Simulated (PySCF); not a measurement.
# Substituent effects on chemical shifts

Parent skeleton `[O:1]=[CH:2][NH:3][CH:4]1[CH:5]=[CH:6][CH2:7]1`; one hydrogen on atom 7 is replaced by X. Hydrogens on one atom are averaged.

Computed data (PySCF): coordinates at the GFN2-xTB level, σ from GIAO-PBE0/pcSseg-1. No solvent, averaged over atoms made equivalent by symmetry, fast rotation or ring inversion, one conformer, no relativistic terms.

References, each an isolated molecule treated in the same way: $^{17}$O against H2O; $^{13}$C, $^{1}$H vs TMS; $^{15}$N against NH3.

Problem. Give δ (ppm) for X = NHCHO, vinyl, C2H5, ethynyl, C(S)CH3, F, CHF2, CHO, N=CH2.

Solution. 
```csv
X,SMILES,O1,C2,N3,C4,C5,C6,C7,H(C2),H(C4)
NHCHO,O=CN[C@H]1C=C[C@H]1NC=O,430.7,165.6,150.7,62.7,148.7,148.7,62.7,8.33,4.64
vinyl,C=C[C@@H]1C=C[C@H]1NC=O,419.1,159.5,149.6,54.7,148.0,152.5,63.7,8.20,5.21
C2H5,CC[C@@H]1C=C[C@H]1NC=O,419.1,160.6,151.3,54.8,143.5,154.5,61.9,8.23,4.82
ethynyl,C#C[C@@H]1C=C[C@@H]1NC=O,417.4,160.3,145.9,49.9,150.8,148.8,42.4,8.31,5.70
C(S)CH3,CC(=S)[C@@H]1C=C[C@@H]1NC=O,431.6,163.2,145.8,55.9,144.3,154.5,69.0,8.11,5.45
F,O=CN[C@@H]1C=C[C@H]1F,423.6,159.3,148.3,55.8,149.9,148.4,97.9,8.18,5.72
CHF2,O=CN[C@@H]1C=C[C@@H]1C(F)F,422.9,160.7,144.2,49.8,149.3,146.8,55.3,8.24,5.67
CHO,O=CN[C@@H]1C=C[C@@H]1C=O,414.6,160.9,148.0,51.3,153.9,143.6,62.7,8.20,5.90
N=CH2,C=N[C@@H]1C=C[C@H]1NC=O,418.5,160.1,151.8,56.0,142.5,153.0,81.4,8.17,4.91
```

Problem. Which position responds most, and to which substituents?

Solution. C7: from 42.4 ppm with ethynyl to 97.9 ppm with F.

Unscaled 17O shifts of doubly bonded oxygen tend to come out too high, by tens of ppm or more. Experimental scales use liquid or dissolved standards, which lie at an offset from isolated H2O (liquid H2O: subtract about 36 ppm) and NH3 (liquid NH3: subtract about 20 ppm). Unscaled 15N shifts of sp2 nitrogen come out 20 to 40 ppm too high even then.

Run times: 9 timed runs behind this (PBE0/pcSseg-1 NMR shielding; inputs of 14 to 20 atoms) took 52 s to 2.4 min of wall time each (median 90 s), on one thread of Intel Xeon or Intel Xeon at 2.5 GHz. The hosts were shared with other jobs.
